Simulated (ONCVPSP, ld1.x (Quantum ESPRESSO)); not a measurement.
# Pseudopotentials across the periodic table

Generated with ld1.x 7.5 (TM, RRKJ, ultrasoft, PAW), atompaw 4.2 or ONCVPSP 4.0.1. The cutoff is in Ry: for ld1.x and atompaw files where the sum of valence levels is converged to 10 mRy in a Bessel basis, for ONCV files where the hardest occupied wave has 1 mHa per electron of residual kinetic energy. The error is the largest all-electron minus pseudo excitation energy over each file’s own test configurations (ionisations up to +4, promotions, holes and added fractions of an electron), all of which were solved. The labels leave out finer settings (local radius, basis sizes, second energies), which also bear on the numbers. Spin-polarised tests are not counted. The rows are a selection from randomly drawn settings: files with unsolved tests, undetermined cutoffs or missed reference levels are left out.

```csv
element,potential,cutoff (Ry),largest error (meV),bound ghosts
B,"RRKJ, PBEsol, scalar-relativistic, rc 1.10/2.55/2.30 (spd), local smoothed, core correction no, reference 2s1 2p2",18,+321,none
N,"ONCV, PBE, scalar-relativistic, rc 1.00/2.05 (sp), local smoothed, core correction yes, reference 2s2 2p3, qcut 7/6.5, projectors 2/2",64,+2008,none
O,"TM, PBEsol, non-relativistic, rc 0.90/1.10/0.90 (spd), local s, core correction no, reference 2s2 2p3",110,+740,none
F,"PAW, PBE, scalar-relativistic, rc 0.80/1.50 (sp), local smoothed, core correction yes, reference 2s2 2p3",35,+30,none
Ir,"TM, PBEsol, scalar-relativistic, rc 1.70/1.40/1.50 (spd), local s, core correction no, reference 5p6 5d7 6s2 6p0",100,-957,none
Am,"TM semilocal, PBE, scalar-relativistic, rc 3.55/4.20/4.05/1.75 (spdf), local f, core correction no, reference 5f7 6d0 7s2 7p0",100,+264,none
```

Fill in the row for Po: RRKJ, revPBE, scalar-relativistic, rc 2.06/2.74/1.38 (spd), local s, core correction no, reference 5d10 6s2 6p3.

cutoff 90 Ry, largest error +17 meV, bound ghosts: none.

Timing: 7 timed runs behind this took 1.5 to 4.6 s of wall time each (median 2 s), on one thread (processor not recorded). For example: ONCVPSP, 2 s.
